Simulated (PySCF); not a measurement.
# What settings do to a single point of [Lu(HCOO)4]−

The sound run of [Lu(HCOO)4]− (singlet in the valence; each metal's 4f electrons, 14 of them, lie in its core potential, out of spins and levels) uses PySCF 2.14.0, RKS BP86, Lu lcecp-1-SVP with ECP60, O def2-SVP, C def2-SVP, H def2-SVP; non-relativistic Hamiltonian with scalar-relativistic core potentials where named; density fitting; no spin-orbit coupling, grid (50, 194), threshold 1e-8 Eh and 55 cycles, at the relaxed geometry:

```xyz
17

Lu    0.0000    0.0000    0.0000
O     1.8948    0.2277    1.4677
O     0.9654    2.0612    0.5899
C     1.8425    1.4826    1.3107
H     2.6084    2.1273    1.8339
O    -0.9657   -0.5898    2.0611
O    -1.8949   -1.4677    0.2277
C    -1.8422   -1.3110    1.4828
H    -2.6082   -1.8341    2.1274
O     0.9654   -2.0612   -0.5899
O     1.8948   -0.2277   -1.4677
C     1.8425   -1.4826   -1.3107
H     2.6084   -2.1273   -1.8339
O    -1.8949    1.4677   -0.2277
O    -0.9657    0.5898   -2.0611
C    -1.8422    1.3110   -1.4828
H    -2.6082    1.8341   -2.1274
```

There Lu1 has a Mulliken charge of 0.70 e and the dipole about the centre of mass is 0.00 D. Each run below changes one thing and starts from free metal ions and neutral atoms unless it says otherwise; with 55 cycles, smearing, a level shift and second-order steps follow where DIIS fails, and their cycles count. Energy shifts count from the sound run. On f atoms grids over 110 angular points are at least (60, 302).

```tsv
change	outcome	cycles	energy shift (eV)	largest force component (eV/Å)	charge on Lu1 (e)	dipole about the centre of mass (D)
start from a density of up to 30 smeared cycles (not counted)	converged	8	0.0000	0.01	0.70	0.00
grid (15, 26)	converged	11	6.08	4.39	0.72	0.00
```

Problem. How does the run with this change end: all coordinates × 1.12?

Solution. outcome converged, cycles 12, energy shift (eV) 7.11, largest force component (eV/Å) 6.35, charge on Lu1 (e) 0.96, dipole about the centre of mass (D) 0.00.

Unsound on purpose, so not properties of the compound: grid (15, 26).

Forces carry noise of the integration grid, about 0.01 to 0.03 eV/Å.

A frequency check found unstable modes (1, the lowest at -18 cm⁻¹), so the relaxed geometry is a saddle point, or these are noise. An lcecp potential fixes the number of 4f electrons, so in runs with it no electron can move into or out of that shell.

Run times: 5 timed runs behind this (inputs of 17 atoms) took 9.6 s to 3.7 min of wall time each (median 13 s), on 4 threads of Arm Neoverse V2. The hosts were shared with other jobs, which can slow a run.
